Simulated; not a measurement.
Species: Ra+. Configuration: [Rn] 7s1. Calculated with a radial shooting solver on a logarithmic mesh with Libxc functionals: scalar-relativistic Kohn-Sham, AM05, spin-polarised, spherical densities, point nucleus; open shells are filled with parallel spins first (spin-orbit coupling, left out, can overturn this in heavy ions).

X-ray form factor f0, the Fourier transform of the density (f0(0) = 87):

sin(theta)/lambda (1/angstrom),f0 (electrons)
0.05,85.632
0.1,82.264
0.15,78.083
0.2,73.753
0.25,69.570
0.3,65.680
0.4,58.857
0.5,53.020
0.6,47.909
0.8,39.606
1,33.342
1.25,27.251
1.5,22.498
2,16.533

The calculation behind this took 0.36 s of wall time on one thread (processor not recorded).
